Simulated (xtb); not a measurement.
xtb input (GFN2-xTB):

```bash
xtb mol.xyz --gfn 2 --ohess tight --chrg -1 --uhf 0
```
mol.xyz:
```
4

Si    -0.18377657    -0.30301628    -0.29435470
F     -0.88676918     1.16472737    -0.35429035
Cl     1.76160967     0.03460506    -0.23923917
H     -0.70527932    -0.89599670     0.93181974
```

Output:

```
           -------------------------------------------------
          |                Calculation Setup                |
           -------------------------------------------------

           -------------------------------------------------
          |                 G F N 2 - x T B                 |
           -------------------------------------------------

        Reference                      10.1021/acs.jctc.8b01176
      * Hamiltonian:
        H0-scaling (s, p, d)           1.850000    2.230000    2.230000
        zeta-weighting                 0.500000
      * Dispersion:
        s8                             2.700000
        a1                             0.520000
        a2                             5.000000
        s9                             5.000000
      * Repulsion:
        kExp                           1.500000    1.000000
        rExp                           1.000000
      * Coulomb:
        alpha                          2.000000
        third order                    shell-resolved
        anisotropic                    true
        a3                             3.000000
        a5                             4.000000
        cn-shift                       1.200000
        cn-exp                         4.000000
        max-rad                        5.000000

          ...................................................
          :                      SETUP                      :
          :.................................................:
          :  # basis functions                  25          :
          :  # atomic orbitals                  23          :
          :  # shells                            9          :
          :  # electrons                        20          :
          :  max. iterations                   250          :
          :  Hamiltonian                  GFN2-xTB          :
          :  restarted?                      false          :
          :  GBSA solvation                  false          :
          :  PC potential                    false          :
          :  electronic temp.          300.0000000     K    :
          :  accuracy                    1.0000000          :
          :  -> integral cutoff          0.2500000E+02      :
          :  -> integral neglect         0.1000000E-07      :
          :  -> SCF convergence          0.1000000E-05 Eh   :
          :  -> wf. convergence          0.1000000E-03 e    :
          :  Broyden damping             0.4000000          :
          :  net charge                         -1          :
          :  unpaired electrons                  0          :
          ...................................................

 iter      E             dE          RMSdq      gap      omega  full diag
   1    -11.7798756 -0.117799E+02  0.163E+01    3.68       0.0  T
   2    -11.7859515 -0.607591E-02  0.102E+01    3.89       1.0  T
   3    -11.7876409 -0.168939E-02  0.239E+00    4.05       1.0  T
   4    -11.7878254 -0.184448E-03  0.595E-01    4.11       1.0  T
   5    -11.7878677 -0.422965E-04  0.375E-01    4.11       1.0  T
   6    -11.7878859 -0.182567E-04  0.905E-02    4.10       1.0  T
[...]
 q only:       -1.913      -0.864      -0.246
   full:       -1.450      -0.311       0.635       4.099
molecular quadrupole (traceless):
                xx          xy          yy          xz          yz          zz
 q only:       -9.514       2.068       3.497       1.345       1.782       6.018
  q+dip:       -9.288       1.502       2.958      -0.191      -0.123       6.330
   full:       -6.925       1.685       2.982      -0.147      -1.374       3.943

           -------------------------------------------------
          |                Geometry Summary                 |
           -------------------------------------------------

      molecular mass/u    :       83.5447802
   center of mass at/Å    :        0.4612910       0.1251540      -0.2716875
  moments of inertia/u·Å² :        0.2839837E+02   0.1391193E+03   0.1632688E+03
rotational constants/cm⁻¹ :        0.5936126E+00   0.1211740E+00   0.1032508E+00

 * 1 selected distances

     #   Z          #   Z                                           value/Å
     1  14 Si       4   1 H                                       1.4900955 (max)

 * 1 distinct bonds (by element types)

   Z      Z             #   av. dist./Å        max./Å        min./Å
   1 H   14 Si          1     1.4900955     1.4900955     1.4900955

           -------------------------------------------------
          |               Frequency Printout                |
           -------------------------------------------------
 projected vibrational frequencies (cm⁻¹)
eigval :       -0.00    -0.00    -0.00     0.00     0.00     0.00
eigval :      132.42   231.62   588.75   638.38   769.50  1943.46
 reduced masses (amu)
   1: 25.25   2: 23.44   3: 23.18   4: 28.58   5: 30.39   6: 34.07   7: 26.50   8: 28.69
   9: 22.33  10:  3.25  11:  3.05  12:  1.91
 IR intensities (km·mol⁻¹)
   1:  0.77   2:  6.51   3:  2.65   4:  4.63   5: 11.62   6: 10.72   7: 10.69   8:121.40
   9:208.59  10:142.50  11:118.81  12:616.30
 Raman intensities (Ä⁴*amu⁻¹)
   1:  0.00   2:  0.00   3:  0.00   4:  0.00   5:  0.00   6:  0.00   7:  0.00   8:  0.00
   9:  0.00  10:  0.00  11:  0.00  12:  0.00
 output can be read by thermo (or use thermo option).
 writing <g98.out> molden fake output.
 recommended (thermochemical) frequency scaling factor: 1.0
           -------------------------------------------------
          |             Thermodynamic Functions             |
           -------------------------------------------------

c1  symmetry found (for desy threshold:  0.10E+00) used in thermo

          ...................................................
          :                      SETUP                      :
          :.................................................:
          :  # frequencies                           6      :
          :  # imaginary freq.                       0      :
          :  linear?                             false      :
Note: The following floating-point exceptions are signalling: IEEE_UNDERFLOW_FLAG IEEE_DENORMAL
normal termination of xtb
          :  only rotor calc.                    false      :
          :  symmetry                               c1      :
          :  rotational number                       1      :
          :  scaling factor                  1.0000000      :
          :  rotor cutoff                   50.0000000 cm⁻¹ :
          :  imag. cutoff                  -20.0000000 cm⁻¹ :
          :.................................................:

    mode    ω/cm⁻¹     T·S(HO)/kcal·mol⁻¹    T·S(FR)/kcal·mol⁻¹   T·S(vib)
   ------------------------------------------------------------------------
       1    132.42    -0.86780 ( 98.01%)    -0.76769 (  1.99%)    -0.86581
       2    231.62    -0.55646 ( 99.78%)    -0.60220 (  0.22%)    -0.55656
   ------------------------------------------------------------------------

   temp. (K)  partition function   enthalpy   heat capacity  entropy
                                   cal/mol     cal/K/mol   cal/K/mol   J/K/mol
 298.15  VIB   3.59                  992.720      6.418      5.864
         ROT  0.614E+05              888.752      2.981     24.889
         INT  0.220E+06             1881.473      9.399     30.753
         TR   0.739E+27             1481.254      4.968     39.164
         TOT                        3362.7266    14.3671    69.9173   292.5340

       T/K    H(0)-H(T)+PV         H(T)/Eh          T*S/Eh         G(T)/Eh
   ------------------------------------------------------------------------
    298.15    0.535885E-02    0.151644E-01    0.332200E-01   -0.180556E-01
   ------------------------------------------------------------------------

         :::::::::::::::::::::::::::::::::::::::::::::::::::::
         ::                  THERMODYNAMIC                  ::
         :::::::::::::::::::::::::::::::::::::::::::::::::::::
         :: total free energy         -11.802821901803 Eh   ::
         ::.................................................::
         :: total energy              -11.784766315695 Eh   ::
         :: zero point energy           0.009805538103 Eh   ::
         :: G(RRHO) w/o ZPVE           -0.027861124211 Eh   ::
         :: G(RRHO) contrib.           -0.018055586109 Eh   ::
         :::::::::::::::::::::::::::::::::::::::::::::::::::::

optimized geometry written to: xtbopt.xyz

           -------------------------------------------------
          | TOTAL ENERGY              -11.784766315695 Eh   |
          | TOTAL ENTHALPY            -11.769601931620 Eh   |
          | TOTAL FREE ENERGY         -11.802821901803 Eh   |
          | GRADIENT NORM               0.000081931498 Eh/α |
          | HOMO-LUMO GAP               3.633111438386 eV   |
           -------------------------------------------------

------------------------------------------------------------------------
------------------------------------------------------------------------
 total:
 SCF:
 ANC optimizer:
 analytical hessian:
```

It need not be the lowest isomer of its formula. Whether it binds its extra electron was not tested at this geometry.
